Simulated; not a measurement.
`C[C](=O)[GaH2]` + `O[SiH](F)F` → `CC(=O)O[SiH](F)F` + `[GaH3]` at 400 K and 1 bar (substitution at a C–Ga bond).

Program: an electronic-structure code. Geometries: PBE0-D4/def2-TZVP. ΔE: electronic, gas phase. CBS: MP2 limit from def2 TZ/QZ plus the TZ coupled-cluster correction, frozen cores. For Ga outer-core shells are correlated without core-valence functions, which leaves a few kJ/mol of doubt a bond. Scalar relativity is left out up to krypton. Each species was taken in one conformer, which may not be the lowest.

```tsv
species	CCSD(T)/CBS energy (Eh)	H − E (kJ/mol)	S (J/(mol·K))
`C[C](=O)[GaH2]`	-2078.18620	184.0	365.6
`O[SiH](F)F`	-565.23707	100.0	320.8
`CC(=O)O[SiH](F)F`	-717.72603	214.0	415.7
`[GaH3]`	-1925.70545	64.2	231.8
```

H − E and S are ideal-gas, rigid-rotor, harmonic terms from PBE0-D4/def2-TZVP, for one conformer and one mirror image of each species. 1 Eh = 2625.50 kJ/mol, R = 8.31446 J/(mol·K).

By hand: ΔE, ΔH, ΔS and ΔG.

ΔE = (-717.72603) + (-1925.70545) − (-2078.18620) − (-565.23707) = -0.00821 Eh = -21.6 kJ/mol. Δ(H − E) = 214.0 + 64.2 − 184.0 − 100.0 = -5.8, so ΔH = -27.4 kJ/mol. ΔS = 415.7 + 231.8 − 365.6 − 320.8 = -38.9 J/(mol·K). ΔG = -27.4 − 400 × (-38.9)/1000 = -11.8 kJ/mol.

By hand: the equilibrium constant, and the temperature at which ΔG would vanish if ΔH and ΔS stayed fixed.

log₁₀ K = −ΔG/(RT ln 10) = 1.5. ΔG = 0 at ΔH/ΔS = 704 K.

TΔS isn't small against ΔH here. A doubt of 5 kJ/mol in ΔE shifts log₁₀ K by 0.7 here. Other conformers and mirror images would add mixing entropy, several J/(mol·K) or more a flexible species. These are equilibria of isolated gas molecules and say nothing of rates. Largest T1 diagnostic: 0.017 (customary marks: 0.02 for closed shells, 0.045 for open ones).

Wall-clock times of runs on species here (4 to 11 atoms): PBE0-D4/def2-TZVP relaxation (4 runs), 2.3 s to 1.7 min each on 2 threads, plus one NVIDIA H100 GPU for one of the runs; PBE0-D4/def2-TZVP vibrational analysis (4 runs), 14 s to 2.6 min each on 2 threads, plus one NVIDIA H100 GPU for one of the runs. They ran on AMD EPYC 7R13 or Arm Neoverse V2 (where recorded). Some hosts and some GPUs were shared with other jobs. The program was a development build.
